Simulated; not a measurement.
Results of a calculation; reference values are marked as such.
Bh7+, configuration [Rn] 5f13 6f1 (not the ground configuration).

Level of theory: scalar-relativistic Kohn-Sham, PBE, spin-polarised, spherical densities, finite nucleus; open shells are filled with parallel spins first (spin-orbit coupling, left out, can overturn this in heavy ions); Fermi nuclear charge, rms radius 5.97 fm (estimated from 0.836 A^(1/3) + 0.57 fm) (a radial shooting solver on a logarithmic mesh with Libxc functionals).

Energy parts (eV):
| part | energy |
|---|---|
| total | -1128369.05 |
| kinetic | 1439215.44 |
| electron-nucleus | -2948699.27 |
| Hartree | 398025.79 |
| exchange-correlation | -16911.01 |

Orbitals (lengths in bohr, moments of r in powers of bohr; r(90%) holds 90 % of the orbital's charge):
orbital  occ.  eigenvalue (eV)  r(90%)   <1/r>
1s up       1        -169965.2  0.0202   166.8
1s down     1        -169965.2  0.0202   166.8
2s up       1        -33918.36  0.0707   39.42
2s down     1        -33918.35  0.0707   39.42
2p up       3        -26312.35  0.0725   29.47
2p down     3        -26312.34  0.0725   29.47
3s up       1        -9041.513   0.172   14.21
3s down     1        -9041.271   0.172   14.21
3p up       3        -6996.789   0.187   11.50
3p down     3        -6996.522   0.187   11.50
3d up       5        -5629.984   0.177   10.43
3d down     5        -5629.768   0.177   10.43
4s up       1        -2581.544   0.356   6.229
4s down     1        -2581.390   0.356   6.229
4p up       3        -1918.302   0.397   5.192
4p down     3        -1918.179   0.397   5.192
4d up       5        -1397.472   0.419   4.662
4d down     5        -1397.330   0.419   4.662
4f up       7        -895.5366   0.414   4.314
4f down     7        -895.3067   0.414   4.314
5s up       1        -708.3173   0.698   2.928
5s down     1        -707.6668   0.698   2.929
5p up       3        -490.6813   0.805   2.437
5p down     3        -489.8887   0.805   2.437
5d up       5        -305.2404   0.932   2.072
5d down     5        -304.3952   0.933   2.072
5f up       7        -134.0858    1.22   1.616
5f down     6        -133.2571    1.22   1.616
6s up       1        -192.7930    1.44   1.315
6s down     1        -192.1141    1.44   1.314
6p up       3        -134.9247    1.76   1.047
6p down     3        -134.2296    1.76   1.048
6f up       1         -49.0380    3.41  0.5305
6f down     0         -47.6441    3.35  0.5394

The highest occupied level is 6f up at -49.038 eV. The density falls to 0.001 e/bohr^3 at r = 3.51 bohr.

Cost: the calculation behind this took 0.38 s of wall time on one thread (processor not recorded).
